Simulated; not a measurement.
Program: an electronic-structure code.

input.yaml

```yaml
crystal:
  periodic: [false, false, false]
  atoms:
    - { symbol: Sn, position_ang: [0.002698, 0.006742, -0.143354] }
    - { symbol: Cl, position_ang: [0.022207, -0.109034, 2.249556] }
    - { symbol: H, position_ang: [1.673735, 0.078652, -0.588275] }
    - { symbol: C, position_ang: [-1.072308, 1.818988, -0.611548] }
    - { symbol: H, position_ang: [-2.100424, 1.7452, -0.23595] }
    - { symbol: H, position_ang: [-0.578235, 2.672941, -0.132569] }
    - { symbol: H, position_ang: [-1.096444, 1.980644, -1.69775] }
    - { symbol: C, position_ang: [-0.964016, -1.812189, -0.788434] }
    - { symbol: H, position_ang: [-1.967998, -1.869278, -0.350275] }
    - { symbol: H, position_ang: [-1.047366, -1.833945, -1.883439] }
    - { symbol: H, position_ang: [-0.37995, -2.678722, -0.455861] }
basis:
  gaussian: { orbitals: def2-mTZVP }
hamiltonian:
  xc: pbe
md:
  timestep: 0.5
  n_steps: 25
  ensemble: nvt_nose_hoover
  temperature: 30000.0
  initial_velocities: maxwell_boltzmann
  seed: 696600
  nose_hoover: { tau: 100.0, chain_length: 3 }
```

Command:

```bash
$ dft run input.yaml --threads 2 --pin off --max-ram 3072MiB --backend cpu --events-out ev --progress --plain --runs-dir out
```

Task: What happens when this is run, and what is wrong with the input?

Result: The starting temperature is far beyond what bonds survive. The program accepted the input, but its numbers aren't properties of this system. The run was cut off at its time limit.

```
md step     0: t =     0.00 fs  T = 30000.0 K  F+E_penalty+E_count = -20535.88442599 eV  E_kin = 34.900200 eV  conserved = -20500.98422628 eV  (30 SCF iters)
md step     1: t =     0.50 fs  T = 29038.5 K  F+E_penalty+E_count = -20534.67968013 eV  E_kin = 33.781697 eV  conserved = -20500.89798976 eV  (38 SCF iters)
md step     2: t =     1.00 fs  T = 26702.6 K  F+E_penalty+E_count = -20531.85685753 eV  E_kin = 31.064174 eV  conserved = -20500.79275682 eV  (38 SCF iters)
md step     3: t =     1.50 fs  T = 24190.4 K  F+E_penalty+E_count = -20528.84328624 eV  E_kin = 28.141611 eV  conserved = -20500.70197115 eV  (31 SCF iters)
md step     4: t =     2.00 fs  T = 22406.2 K  F+E_penalty+E_count = -20526.78441620 eV  E_kin = 26.066067 eV  conserved = -20500.71910703 eV  (31 SCF iters)
md step     5: t =     2.50 fs  T = 21253.1 K  F+E_penalty+E_count = -20525.50371267 eV  E_kin = 24.724565 eV  conserved = -20500.78065746 eV  (33 SCF iters)
md step     6: t =     3.00 fs  T = 20107.1 K  F+E_penalty+E_count = -20524.18743176 eV  E_kin = 23.391445 eV  conserved = -20500.79855900 eV  (33 SCF iters)
md step     7: t =     3.50 fs  T = 18672.6 K  F+E_penalty+E_count = -20522.50066838 eV  E_kin = 21.722551 eV  conserved = -20500.78205734 eV  (35 SCF iters)
md step     8: t =     4.00 fs  T = 17047.5 K  F+E_penalty+E_count = -20520.58740551 eV  E_kin = 19.832035 eV  conserved = -20500.76096320 eV  (36 SCF iters)
md step     9: t =     4.50 fs  T = 15434.8 K  F+E_penalty+E_count = -20518.69554506 eV  E_kin = 17.955925 eV  conserved = -20500.74712233 eV  (36 SCF iters)
md step    10: t =     5.00 fs  T = 13981.2 K  F+E_penalty+E_count = -20516.99593267 eV  E_kin = 16.264884 eV  conserved = -20500.74069475 eV  (37 SCF iters)
md step    11: t =     5.50 fs  T = 12755.7 K  F+E_penalty+E_count = -20515.56602860 eV  E_kin = 14.839186 eV  conserved = -20500.73885181 eV  (38 SCF iters)
md step    12: t =     6.00 fs  T = 11775.1 K  F+E_penalty+E_count = -20514.42314047 eV  E_kin = 13.698485 eV  conserved = -20500.73924457 eV  (40 SCF iters)
md step    13: t =     6.50 fs  T = 11030.0 K  F+E_penalty+E_count = -20513.55490878 eV  E_kin = 12.831595 eV  conserved = -20500.74070322 eV  (41 SCF iters)
md step    14: t =     7.00 fs  T = 10498.1 K  F+E_penalty+E_count = -20512.93532485 eV  E_kin = 12.212844 eV  conserved = -20500.74291168 eV  (43 SCF iters)
md step    15: t =     7.50 fs  T = 10150.5 K  F+E_penalty+E_count = -20512.53036405 eV  E_kin = 11.808512 eV  conserved = -20500.74559198 eV  (43 SCF iters)
md step    16: t =     8.00 fs  T =  9954.8 K  F+E_penalty+E_count = -20512.30175790 eV  E_kin = 11.580820 eV  conserved = -20500.74828801 eV  (336 SCF iters)
md step    17: t =     8.50 fs  T =  9878.8 K  F+E_penalty+E_count = -20512.21171861 eV  E_kin = 11.492387 eV  conserved = -20500.75063001 eV  (107 SCF iters)
md step    18: t =     9.00 fs  T =  9894.1 K  F+E_penalty+E_count = -20512.22688049 eV  E_kin = 11.510156 eV  conserved = -20500.75234707 eV  (106 SCF iters)
md step    19: t =     9.50 fs  T =  9978.6 K  F+E_penalty+E_count = -20512.32143135 eV  E_kin = 11.608522 eV  conserved = -20500.75326794 eV  (104 SCF iters)
md step    20: t =    10.00 fs  T = 10118.6 K  F+E_penalty+E_count = -20512.47936550 eV  E_kin = 11.771351 eV  conserved = -20500.75355438 eV  (100 SCF iters)
md step    21: t =    10.50 fs  T = 10306.7 K  F+E_penalty+E_count = -20512.69302702 eV  E_kin = 11.990234 eV  conserved = -20500.75399624 eV  (97 SCF iters)
md step    22: t =    11.00 fs  T = 10535.0 K  F+E_penalty+E_count = -20512.95436518 eV  E_kin = 12.255806 eV  conserved = -20500.75594153 eV  (95 SCF iters)
md step    23: t =    11.50 fs  T = 10781.2 K  F+E_penalty+E_count = -20513.23902509 eV  E_kin = 12.542244 eV  conserved = -20500.76088875 eV  (90 SCF iters)
Error: SIGTERM received: run cancelled behind 341 evaluations of the mean field
```

The PBE/def2-mTZVP dynamics run behind this (11 atoms in its input) was stopped at its time limit after 90 s of wall time on 2 threads of Arm Neoverse V1, with a peak memory of 0.25 GiB. The host was shared, and the program was a development build.
